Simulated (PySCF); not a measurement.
Work out the structure from these simulated measurements.

Formula: C4H5N3Si.

- NMR, other nuclei: isotropic shieldings of nuclei other than C and H, by class: -52 (1 N), -50 (1 N), 87 (1 N), 401 (1 Si) ppm [GIAO PBE0/pcSseg-1]
- 13C NMR: chemical shifts (computed TMS as zero) by class: 144.9 (1 C), 136.5 (1 C), 126.1 (1 C), 119.3 (1 C) ppm [GIAO PBE0/pcSseg-1]
- UV, strongest line: among the 8 lowest singlet transitions: S8 at 7.22 eV (172 nm, f = 0.323) [TDDFT CAM-B3LYP/def2-SVPD]
- Triplet: lowest triplet excitation (Tamm–Dancoff): 4.06 eV [TDA CAM-B3LYP/def2-SVPD]
- Rotational structure: rotational constants A, B, C: 6.098, 0.933, 0.817 GHz [GFN2-xTB]
- Polarisability: 87.9 au [CAM-B3LYP/def2-SVPD]
- UV, first state: lowest singlet excitation: 6.04 eV (205 nm, f = 0.252) [TDDFT CAM-B3LYP/def2-SVPD]
- Dipole: 7.89 D [CAM-B3LYP/def2-SVPD]

Electronic properties: PySCF, gas phase, density fitting. Levels stand in brackets. Geometry: GFN2-xTB; no solvent, vibrations or thermal averaging. NMR classes are plain means over equivalent atoms (diastereotopic ones count apart unless rotation or inversion swaps them), as if these changed places fast.

Q: Give a SMILES that accounts for the data.

A: Numbering: `[N:1]#[C:2][c:3]1[cH:4][n:5]([SiH3:6])[cH:7][n:8]1`. Its formula, C4H5N3Si, gives 5 degrees of unsaturation: 1 ring and 4 π bonds in the structure found (Kekulé form). 4 carbons fall into 4 classes; from least to most shielded: aromatic CH next to a ring nitrogen [C7] (144.9 ppm), aromatic CH next to a ring nitrogen [C4] (136.5 ppm), substituted aromatic carbon [C3] (126.1 ppm), nitrile carbon [C2] (119.3 ppm). The other shieldings belong to: -52 ppm, nitrile nitrogen [N1]; -50 ppm, pyridine-type nitrogen [N8]; 87 ppm, pyrrole-type nitrogen [N5]; 401 ppm, SiH3 silicon [Si6]. The optimised geometry has point group Cs and is an asymmetric top. Structure: `N#Cc1cn([SiH3])cn1`. Computed isomers that give other values at the same levels: `C#Cc1n[nH]nc1[SiH3]` (13C chemical shifts (computed TMS as zero) by class: 147.9 (1 C), 142.3 (1 C), 94.2 (1 C), 79.1 (1 C) ppm); `N#Cc1ccn([SiH3])n1` (13C chemical shifts (computed TMS as zero) by class: 141.2 (1 C), 136.5 (1 C), 120.9 (1 C), 119.2 (1 C) ppm); `C#Cc1cnn([SiH3])n1` (13C chemical shifts (computed TMS as zero) by class: 147.2 (1 C), 139.1 (1 C), 92.8 (1 C), 78.8 (1 C) ppm). The assignments are read from this structure; whether some other isomer fits the data as well wasn't checked.

Wall times with 13 atoms in the input: PBE0/pcSseg-1 NMR shielding (4 runs), 17 to 83 s each; TDDFT CAM-B3LYP/def2-SVPD, 41 s. They ran on one thread of Arm Neoverse V2 or Intel Xeon Platinum 8488C (where recorded). This isn't a like-for-like benchmark. Some hosts were shared, so the times are rough.
